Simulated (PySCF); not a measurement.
Computed XPS line lists of a few unrelated compounds.

Method: delta-SCF UKS SCAN, pcX-2 on the ionised atom, pcseg-1 elsewhere, spin-free X2C (PySCF). Geometries: PBE0-D3(BJ)/def2-SVP; isolated species, one conformer each.

Line lists (1s up to Mg, 2p3/2 beyond, nothing for As; areas count atoms within a level, one atom standing for each set equivalent by bonding):
1. C 1s: 290.50 (area 1), 290.69 (area 1), 291.43 (area 1), 291.44 (area 1), 292.74 (area 1) eV; N 1s: 404.75 eV; F 1s: 692.27 eV
2. B 1s: 196.73 eV; O 1s: 538.56 eV; Si 2p3/2: 108.00 eV
3. B 1s: 195.28 eV; C 1s: 291.88 eV; N 1s: 405.25 eV
4. C 1s: 290.67 (area 1), 291.68 (area 1), 292.94 (area 1) eV; N 1s: 404.98 eV; F 1s: 692.38 eV

Structures:
A. `CNB[AsH2]`
B. `B(O[SiH3])[AsH2]`
C. `CCN[C@@H](C)CF`
D. `C[C@H](N)CF`

Match each list to its structure.

- 1 = C: no other candidate has these counts of sites. C 1s: 290.50 methyl carbon, 290.69 methyl carbon, 291.43 sp3 carbon bound to nitrogen, 291.44 sp3 carbon bound to nitrogen, 292.74 sp3 C–F carbon; N 1s: 404.75 secondary amine nitrogen; F 1s: 692.27 alkyl fluorine.
- 2 = B: no other candidate has this set of levels. B 1s: 196.73 three-coordinate boron; O 1s: 538.56 boron-bound oxygen; Si 2p3/2: 108.00 oxygen-bound silicon.
- 3 = A: no other candidate has this set of levels. B 1s: 195.28 three-coordinate boron; C 1s: 291.88 N-methyl carbon; N 1s: 405.25 boron-bound nitrogen.
- 4 = D: no other candidate has these counts of sites. C 1s: 290.67 methyl carbon, 291.68 sp3 carbon bound to nitrogen, 292.94 sp3 C–F carbon; N 1s: 404.98 primary amine nitrogen; F 1s: 692.38 alkyl fluorine.

The 2p values aren't plain energy differences: one relaxed spin-free 2p hole is combined with a matrix within the shell (ground-state 2p orbital-energy differences and spin–orbit coupling). 2p3/2, the mean of its two sublevels, lies a third of the splitting below the shell's mean and 2p1/2 two thirds above it; the statistical areas are 2:1. 1 of these hole states is spin-contaminated (⟨S²⟩ 0.86, against 0.75; counted from 0.85) and less certain.

Cost: 4 timed runs behind this (inputs of 10 to 19 atoms) needed 20 to 92 s of wall time each, on one thread of Arm Neoverse V1 (where recorded). Some hosts were shared, so the times are rough.
